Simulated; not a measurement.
Reactions of CH7ClO2Si2 (`CO[SiH](Cl)O[SiH3]`).

Isolated molecules relaxed with PBE0-D4/def2-TZVP; ΔE leaves out vibrations. CBS: MP2 limit from def2 TZ/QZ plus the TZ coupled-cluster correction, frozen cores. This one scheme is used for every species. Functionals use def2-TZVPP. def2 core potentials past Kr. For Sn outer-core shells are correlated without core-valence functions, which leaves a few kJ/mol of doubt a bond. One conformer a species, not always the lowest.

```csv
reaction,HF/CBS(def2) (kJ/mol),PBE-D4 (kJ/mol),CCSD/CBS(def2) (kJ/mol),CCSD(T)/CBS(def2) (kJ/mol)
`CO[SiH](Cl)O[SiH3]` + `C[SiH2]N` → `C[SiH2]N[SiH3]` + `CO[SiH](O)Cl`,61,40,49,47
`CO[SiH](Cl)O[SiH3]` + `[NH2][Sn][OH]` → `[NH2][Sn][O][SiH3]` + `CO[SiH](O)Cl`,-4,-7,-6,-7
`CO[SiH](Cl)O[SiH3]` + `B[SiH2]C[SiH3]` → `B[SiH](Cl)O[SiH3]` + `CO[SiH2]C[SiH3]`,21,22,23,24
`CO[SiH](Cl)O[SiH3]` + `CCC[SiH2]O` → `O[SiH2]CC[SiH3]` + `CO[SiH](Cl)OC`,188,150,176,172
`CO[SiH](Cl)O[SiH3]` + `CO[SiH](N)O` → `CO[SiH](N)O[SiH3]` + `CO[SiH](O)Cl`,0,-4,-2,-2
`CO[SiH](Cl)O[SiH3]` + `N=C(O)F` → `O/C(F)=N/[SiH3]` + `CO[SiH](O)Cl`,66,44,57,55
`CO[SiH](Cl)O[SiH3]` + `CO[SiH2]SC` → `CO[SiH2]S[SiH3]` + `CO[SiH](Cl)OC`,102,75,93,90
`CO[SiH](Cl)O[SiH3]` + `C[SiH](C)C#N` → `CO[SiH](Cl)C#N` + `C[SiH](C)O[SiH3]`,31,27,29,28
`CO[SiH](Cl)O[SiH3]` + `CBCF` → `CO[SiH2]O[SiH3]` + `CB(Cl)CF`,20,7,14,12
`CO[SiH](Cl)O[SiH3]` + `CC` → `CC[SiH](Cl)OC` + `O[SiH3]`,156,116,133,130
```

Largest T1 diagnostic: 0.017, for `[NH2][Sn][OH]`.

Wall times of runs on species here (6 to 15 atoms): PBE-D4/def2-TZVPP single point (27 runs), 0.75 to 23 s each on 2 to 4 threads, plus one NVIDIA H100 GPU for 8 of the runs; PBE0-D4/def2-TZVP vibrational analysis (18 runs), 20 s to 3.7 min each on 2 to 4 threads, plus one NVIDIA H100 GPU for 2 of the runs. They ran on various AMD EPYC, Arm Neoverse and Intel Xeon processors (where recorded). Some hosts and some GPUs were shared with other jobs. The program was a development build.
